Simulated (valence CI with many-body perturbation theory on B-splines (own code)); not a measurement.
# Level structure of Cm⁶³⁺

Computed by configuration interaction combined with many-body perturbation theory (CI+MBPT): five valence electrons over a frozen Dirac-Fock core [Ar] 3d10, radial functions for each j: 9 s, 9 p, 8 d, 6 f, 3 g, 1 h, with the one-electron correlation potential Σ1 (screened to all orders), the two-electron term Σ2, the three-electron term Σ3, Breit, model QED; selected single and double excitations, second order for the rest (own B-spline code, finite nucleus).

No measured spectrum was set against this ion. As an estimate, large intervals hold to a few tenths of a per cent, small ones and those within an open d or f shell to about a per cent. Among the levels kept, up to 520 cm⁻¹ of a level comes from second order outside the variational space, and about a tenth of that is noise between levels of different J, which matters for small intervals.

Levels 1 to 45 of 59, with energies above the lowest level, (4s^2 4p1/2^2 4p3/2) J=3/2. "Leading %" is the weight of the configuration and term that name the level; weights of strongly mixed levels are sums over their largest components and can fall short. In the jj column 3d3/2^4 stands for four electrons in 3d with j = 3/2. Lifetimes count E1, E2, E3, M1 and M2 decay at the calculated energies, and are blank where another channel may lead or the interval is too uncertain; long ones can be off by a factor of two.

```csv
No.,Configuration,Term,J,E (eV),Leading %,Leading jj,Lifetime,Second component
1,4s²4p³,²P°,3/2,0.00,49,4s^2 4p1/2^2 4p3/2 (100 %),,27 % 4s²4p³ ²D°
2,4s²4p²4d,²D,3/2,235.35,42,4s^2 4p1/2^2 4d3/2 (100 %),20.0 ps,33 % 4s²4p²4d ⁴F
3,4s²4p²4d,²D,5/2,324.93,35,4s^2 4p1/2^2 4d5/2 (99 %),1.15 ps,19 % 4s²4p²4d ⁴D
4,4s²4p³,⁴S°,3/2,382.09,55,4s^2 4p1/2 4p3/2^2 (100 %),1.92 ns,44 % 4s²4p³ ²D°
5,4s²4p³,²D°,5/2,389.65,99,4s^2 4p1/2 4p3/2^2 (99 %),5.29 ns,
6,4s²4p³,²P°,1/2,399.74,99,4s^2 4p1/2 4p3/2^2 (99 %),3.07 ns,
7,4s4p⁴,⁴P,5/2,543.87,67,4s 4p1/2^2 4p3/2^2 (97 %),938 fs,30 % 4s4p⁴ ²D
8,4s4p⁴,²S,1/2,566.21,61,4s 4p1/2^2 4p3/2^2 (94 %),392 fs,24 % 4s4p⁴ ⁴P
9,4s4p⁴,²P,3/2,568.11,46,4s 4p1/2^2 4p3/2^2 (89 %),211 fs,32 % 4s4p⁴ ²D
10,4s²4p²4f,²F°,5/2,581.65,41,4s^2 4p1/2^2 4f5/2 (99 %),1.38 ps,30 % 4s²4p²4f ⁴G°
11,4s²4p²4f,²F°,7/2,609.13,37,4s^2 4p1/2^2 4f7/2 (99 %),2.35 ps,17 % 4s²4p²4f ⁴F°
12,4s²4p²4d,⁴F,5/2,615.73,46,4s^2 4p1/2 4p3/2 4d3/2 (99 %),28.8 ps,45 % 4s²4p²4d ²F
13,4s²4p²4d,⁴F,3/2,617.06,39,4s^2 4p1/2 4p3/2 4d3/2 (98 %),1.98 ps,26 % 4s²4p²4d ⁴D
14,4s²4p²4d,⁴D,1/2,617.09,80,4s^2 4p1/2 4p3/2 4d3/2 (99 %),28.8 ps,15 % 4s²4p²4d ²P
15,4s²4p²4d,²G,7/2,623.83,55,4s^2 4p1/2 4p3/2 4d3/2 (99 %),139 ps,25 % 4s²4p²4d ²F
16,4s²4p²4d,²D,5/2,645.34,38,4s^2 4p1/2 4p3/2 4d3/2 (97 %),100 fs,24 % 4s²4p²4d ²F
17,4s²4p²4d,²D,3/2,648.65,35,4s^2 4p1/2 4p3/2 4d3/2 (91 %),70.3 fs,26 % 4s²4p²4d ²P
18,4s²4p²4d,²P,1/2,649.75,39,4s^2 4p1/2 4p3/2 4d3/2 (95 %),88.2 fs,33 % 4s²4p²4d ⁴P
19,4s²4p²4d,⁴D,7/2,694.21,48,4s^2 4p1/2 4p3/2 4d5/2 (100 %),383 ps,36 % 4s²4p²4d ⁴F
20,4s²4p²4d,²G,9/2,703.00,64,4s^2 4p1/2 4p3/2 4d5/2 (100 %),19.1 ns,35 % 4s²4p²4d ⁴F
21,4s²4p²4d,²P,3/2,704.37,47,4s^2 4p1/2 4p3/2 4d5/2 (98 %),1.54 ps,23 % 4s²4p²4d ⁴P
22,4s²4p²4d,²F,5/2,707.17,38,4s^2 4p1/2 4p3/2 4d5/2 (98 %),1.61 ps,26 % 4s²4p²4d ²D
23,4s²4p²4d,⁴P,5/2,721.04,40,4s^2 4p1/2 4p3/2 4d5/2 (97 %),472 fs,38 % 4s²4p²4d ²D
24,4s²4p²4d,²F,7/2,723.22,65,4s^2 4p1/2 4p3/2 4d5/2 (98 %),611 fs,17 % 4s²4p²4d ⁴F
25,4s²4p²4d,²D,3/2,726.97,60,4s^2 4p1/2 4p3/2 4d5/2 (99 %),900 fs,22 % 4s²4p²4d ²P
26,4s²4p²4d,²P,1/2,728.97,55,4s^2 4p1/2 4p3/2 4d5/2 (98 %),718 fs,37 % 4s²4p²4d ²S
27,4s4p³4d,⁴D°,5/2,776.09,29,4s 4p1/2^2 4p3/2 4d3/2 (98 %),8.95 ps,17 % 4s4p³4d ⁶D°
28,4s4p³4d,⁴D°,3/2,776.96,28,4s 4p1/2^2 4p3/2 4d3/2 (98 %),3.60 ps,21 % 4s4p³4d ⁶D°
29,4s4p³4d,⁴P°,1/2,777.44,47,4s 4p1/2^2 4p3/2 4d3/2 (98 %),11.0 ps,26 % 4s4p³4d ⁶D°
30,4s²4p³,²P°,3/2,783.14,50,4s^2 4p3/2^3 (98 %),90.4 ps,28 % 4s²4p³ ²D°
31,4s4p³4d,²F°,7/2,783.99,24,4s 4p1/2^2 4p3/2 4d3/2 (96 %),8.72 ps,23 % 4s4p³4d ⁴F°
32,4s4p³4d,²D°,3/2,797.47,33,4s 4p1/2^2 4p3/2 4d3/2 (91 %),385 fs,13 % 4s4p³4d ⁴D°
33,4s4p³4d,²F°,5/2,805.13,35,4s 4p1/2^2 4p3/2 4d3/2 (95 %),189 fs,21 % 4s4p³4d ⁴G°
34,4s4p³4d,⁴D°,1/2,805.83,45,4s 4p1/2^2 4p3/2 4d3/2 (95 %),234 fs,29 % 4s4p³4d ²P°
35,4s4p³4d,⁴F°,9/2,852.94,50,4s 4p1/2^2 4p3/2 4d5/2 (98 %),17.5 ps,26 % 4s4p³4d ⁶D°
36,4s²4p4d²,⁴G°,5/2,856.99,49,4s^2 4p1/2 4d3/2^2 (95 %),255 fs,35 % 4s²4p4d² ²F°
37,4s4p³4d,⁴D°,5/2,866.75,29,4s 4p1/2^2 4p3/2 4d5/2 (97 %),738 fs,20 % 4s4p³4d ⁴P°
38,4s4p³4d,²F°,7/2,873.87,31,4s 4p1/2^2 4p3/2 4d5/2 (94 %),839 fs,18 % 4s4p³4d ⁴D°
39,4s4p³4d,²D°,3/2,875.47,36,4s 4p1/2^2 4p3/2 4d5/2 (93 %),890 fs,17 % 4s4p³4d ⁴D°
40,4s²4p4d²,²P°,1/2,883.47,46,4s^2 4p1/2 4d3/2^2 (95 %),107 fs,36 % 4s²4p4d² ⁴D°
41,4s4p³4d,⁴D°,7/2,883.62,31,4s 4p1/2^2 4p3/2 4d5/2 (93 %),257 fs,27 % 4s4p³4d ²F°
42,4s²4p4d²,²D°,3/2,890.12,38,4s^2 4p1/2 4d3/2^2 (91 %),56.7 fs,31 % 4s²4p4d² ⁴F°
43,4s4p³4d,²P°,1/2,891.00,49,4s 4p1/2^2 4p3/2 4d5/2 (97 %),834 fs,31 % 4s4p³4d ⁴D°
44,4s4p³4d,²P°,3/2,894.53,30,4s 4p1/2^2 4p3/2 4d5/2 (92 %),248 fs,13 % 4s4p³4d ⁴P°
45,4s4p³4d,²D°,5/2,897.99,33,4s 4p1/2^2 4p3/2 4d5/2 (92 %),234 fs,22 % 4s4p³4d ²F°
```

The ionisation energy to 4s²4p² ³P0 of the next ion comes out as 4319.5 eV (NIST: 4317 ± 19 eV (theoretical)). All 59 levels together are meant to be complete up to 969.64 eV.

The run behind this needed 4.1 min (wall time) on one thread of Arm Neoverse V1. The host was shared with other jobs.
